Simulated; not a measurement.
Species: Db+. Configuration: [Rn] 5f14 6d2 7s2 (the NIST ground configuration). Method: scalar-relativistic Kohn-Sham, PBE, spin-polarised, spherical densities, finite nucleus; open shells are filled with parallel spins first (spin-orbit coupling, left out, can overturn this in heavy ions); Fermi nuclear charge, rms radius 5.96 fm (estimated from 0.836 A^(1/3) + 0.57 fm); computed with a radial shooting solver on a logarithmic mesh with Libxc functionals.

X-ray form factor f0, the Fourier transform of the density (f0(0) = 104):

sin(theta)/lambda (1/angstrom),f0 (electrons)
0.05,102.720
0.1,99.357
0.15,94.874
0.2,90.023
0.25,85.164
0.3,80.438
0.4,71.669
0.5,64.104
0.6,57.796
0.8,48.202
1,41.328
1.25,34.984
1.5,29.995
2,22.147

Timing: the run behind this took 0.36 s of wall time on one thread (processor not recorded).
